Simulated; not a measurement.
Neutral bohrium, configuration [Rn] 5f14 6d6 7s1 (not the ground configuration).

All-electron calculation, Dirac Kohn-Sham, PBE, spin-unpolarised, spherical densities, finite nucleus; open shells are shared between the two j in proportion to 2j + 1; Fermi nuclear charge, rms radius 5.97 fm (estimated from 0.836 A^(1/3) + 0.57 fm). Program: a radial shooting solver on a logarithmic mesh with Libxc functionals.

Energy parts (eV):
total: -1137233.21
kinetic: 1547287.39
electron-nucleus: -3079306.95
Hartree: 412221.96
exchange-correlation: -17435.61

Orbitals (lengths in bohr, moments of r in powers of bohr):
| orbital | occ. | eigenvalue (eV) | <r^2> |
|---|---|---|---|
| 1s1/2 | 2 | -169245.7 | 0.0001652 |
| 2s1/2 | 2 | -33631.72 | 0.002367 |
| 2p1/2 | 2 | -32691.58 | 0.001554 |
| 2p3/2 | 4 | -24301.12 | 0.002704 |
| 3s1/2 | 2 | -8885.366 | 0.01551 |
| 3p1/2 | 2 | -8433.236 | 0.01364 |
| 3p3/2 | 4 | -6426.110 | 0.01962 |
| 3d3/2 | 4 | -5717.095 | 0.01443 |
| 3d5/2 | 6 | -5354.793 | 0.01597 |
| 4s1/2 | 2 | -2463.453 | 0.07005 |
| 4p1/2 | 2 | -2246.148 | 0.06836 |
| 4p3/2 | 4 | -1685.110 | 0.09293 |
| 4d3/2 | 4 | -1345.227 | 0.08905 |
| 4d5/2 | 6 | -1250.356 | 0.09623 |
| 4f5/2 | 6 | -803.0857 | 0.08406 |
| 4f7/2 | 8 | -775.7396 | 0.08727 |
| 5s1/2 | 2 | -602.3163 | 0.2769 |
| 5p1/2 | 2 | -508.1075 | 0.2902 |
| 5p3/2 | 4 | -353.9602 | 0.3935 |
| 5d3/2 | 4 | -216.4779 | 0.4568 |
| 5d5/2 | 6 | -194.1447 | 0.4960 |
| 5f5/2 | 6 | -36.7212 | 0.7986 |
| 5f7/2 | 8 | -32.6398 | 0.8446 |
| 6s1/2 | 2 | -95.4657 | 1.246 |
| 6p1/2 | 2 | -64.4047 | 1.481 |
| 6p3/2 | 4 | -36.9082 | 2.236 |
| 6d3/2 | 2.4 | -4.8041 | 5.527 |
| 6d5/2 | 3.6 | -3.2497 | 6.947 |
| 7s1/2 | 1 | -6.9395 | 9.800 |

The highest occupied level is 6d5/2 at -3.250 eV. The density falls to 0.001 e/bohr^3 at r = 4.73 bohr. The electron density at the nucleus is 2.244e+07 e/bohr^3.

Timing: the run behind this took 0.23 s (wall time) on one thread (processor not recorded).
